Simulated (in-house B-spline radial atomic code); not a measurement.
A calculation on Ra7+: its settings, and results tabulated from the run. Level of theory: scalar-relativistic (X2C) M06-2X, spin-polarised, spherical fractional occupations, exact exchange averaged over the configuration, Fermi nucleus of rms radius 5.7211 fm; calculated with a B-spline radial code for spherical atoms.

Command:
```bash
python run_scf.py task.json out
```
Settings (nuclear radius in fm, mass in u):
```
Z                88
configuration    [Xe] 4f14 5d10 6s2 6p1
hamiltonian      x2c
method           m062x
spin_polarised   True
nucleus          fermi
rms_radius       5.7211
atomic_mass      226.02541
speed_of_light   137.035999084
exact_exchange   averaged over the configuration
```

Output (hartree, bohr):
```
 radial grid: 67 intervals, B-splines of order 8, outer radius 24.9351 bohr

 iter        energy (Eh)    residual
    1      -24973.189439    3.21e-01
    2      -24973.218286    5.44e-03
    3      -24973.218685    2.45e-03
    4      -24973.218694    1.41e-03
    5      -24973.218698    4.26e-04
    6      -24973.218699    4.82e-04
    7      -24973.218700    4.25e-04
    8      -24973.218700    3.44e-04
    9      -24973.218701    3.59e-04
   10      -24973.218701    6.43e-04
   11      -24973.218701    2.90e-04
   12      -24973.218700    3.22e-04
   13      -24973.218701    3.34e-04
   14      -24973.218701    3.35e-04
   15      -24973.218701    3.11e-04
   16      -24973.218701    3.21e-04
   17      -24973.218701    3.18e-04
   18      -24973.218701    3.16e-04
   19      -24973.218698    3.49e-04
   20      -24973.218699    3.61e-04
   21      -24973.218702    1.99e-04
   22      -24973.218702    9.12e-05
   23      -24973.218702    2.29e-05
   24      -24973.218702    3.21e-05
   25      -24973.218702    1.27e-05
   26      -24973.218702    3.99e-06
   27      -24973.218702    2.54e-06
   28      -24973.218702    1.61e-06
   29      -24973.218702    1.09e-06
   30      -24973.218702    2.66e-07

 total energy                    -24973.21870
 kinetic                           29925.0186
 electron-nucleus                 -63661.9438
 Hartree                            9211.3602
 exact exchange                     -236.6341
 exchange-correlation               -211.0196

 orbital      occ     eigenvalue          <r>       <r^2>       <1/r>       r_max
 1s up      1.000     -3829.5496    0.0136514 0.000267207     129.468    0.007726
 1s down    1.000     -3829.5465    0.0136513 0.000267207     129.468    0.007726
 2s up      1.000      -708.6437    0.0602515  0.00437133     30.7625     0.05145
 2s down    1.000      -708.6421    0.0602514  0.00437133     30.7625     0.05145
 2p up      3.000      -602.1892    0.0556191  0.00380626     23.3459      0.0428
 2p down    3.000      -602.1868    0.0556192  0.00380628     23.3458      0.0428
 3s up      1.000      -179.3115      0.15735   0.0284845     10.9164      0.1461
 3s down    1.000      -179.3090      0.15735   0.0284847     10.9164      0.1461
 3p up      3.000      -149.1374     0.160069   0.0298444     8.98697      0.1471
 3p down    3.000      -149.1343      0.16007    0.029845     8.98687      0.1471
 3d up      5.000      -119.1635     0.146243    0.025025     8.19417      0.1202
 3d down    5.000      -119.1621     0.146243   0.0250249     8.19418      0.1202
 4s up      1.000       -46.8823      0.34429    0.133999     4.58126      0.3267
 4s down    1.000       -46.8784     0.344289    0.133998     4.58128      0.3267
 4p up      3.000       -36.8898     0.367629    0.153724     3.88653      0.3455
 4p down    3.000       -36.8851     0.367638    0.153732     3.88644      0.3455
 4d up      5.000       -25.6428     0.384155    0.170099     3.45832      0.3504
 4d down    5.000       -25.6401     0.384143    0.170091     3.45849      0.3504
 5s up      1.000       -12.3933     0.730472    0.597275     1.97397      0.6883
 5s down    1.000       -12.3859      0.73026    0.596782     1.97409      0.6886
 5p up      3.000        -9.2711     0.821048    0.757622     1.66191       0.761
 5p down    3.000        -9.2613     0.819852    0.754977      1.6637      0.7608
 4f up      7.000       -13.6301     0.387269    0.176616     3.08799      0.3076
 4f down    7.000       -13.6283     0.387276    0.176626     3.08801      0.3075
 5d up      5.000        -5.6737      0.98128     1.09151     1.34192      0.8784
 5d down    5.000        -5.6589      0.97675     1.08101     1.34817      0.8768
 6s up      1.000        -4.1272      1.54645     2.65432    0.869117       1.462
 6s down    1.000        -4.0424      1.55641     2.69233     0.86446       1.461
 6p up      1.000        -3.2739      1.78363     3.53396    0.734646       1.689
```

Run time, properties included: 2.8 s on 1 thread of Intel(R) Xeon(R) Platinum 8375C CPU @ 2.90GHz, on a shared host.

One-electron X2C: radii and densities carry no picture-change correction, so inner-shell <1/r> comes out high (for 1s by about 2 % at Z = 33, 5 % at 54, 10 % at 75, 30 % at 118) and <r> low.
